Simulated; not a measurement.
Results of a calculation; reference values are marked as such.
Q: The table gives one normalised radial function P(r) = r R(r) of Cm17+ in [Xe] 4f14 5d10 6s1 (r in bohr). Level of theory: scalar-relativistic Kohn-Sham, LB94 model potential, spin-polarised, spherical densities, finite nucleus; open shells are filled with parallel spins first (spin-orbit coupling, left out, can overturn this in heavy ions); Fermi nuclear charge, rms radius 5.8153 fm (a radial shooting solver on a logarithmic mesh with Libxc functionals).

r          P
0.0005973   0.1284
0.0009127   0.1678
0.001384    0.2131
0.002097    0.2616
0.003205    0.3042
0.004858    0.3195
0.007364    0.2762
0.01125     0.1312
0.01706    -0.1230
0.02586    -0.3995
0.03951    -0.4394
0.0599      0.0195
0.0908      0.6264
0.1387      0.2745
0.2103     -0.8377
0.3188     -0.3538
0.4872      1.3629
0.7385      1.2499
1.119       0.2957
1.711       0.0138
2.593       0.0001

Which n and l does it have? It may be an empty orbital.

A: n = 5, l = 0: the number of nodes gives n - l - 1 = 4, the rise at small r (about r^(l+1), flatter next to the nucleus through relativity) gives l, and the extent must fit the shell. The curve is that of 5s down; the table hardly tells the two spins apart. 5s down: eigenvalue -706.16 eV, 4 radial nodes at r = 0.0142, 0.0592, 0.154, 0.347 bohr, <r> = 0.604 bohr, 90 % of the charge inside 0.850 bohr.

Timing: the calculation behind this took 0.25 s (wall time) on one thread (processor not recorded).
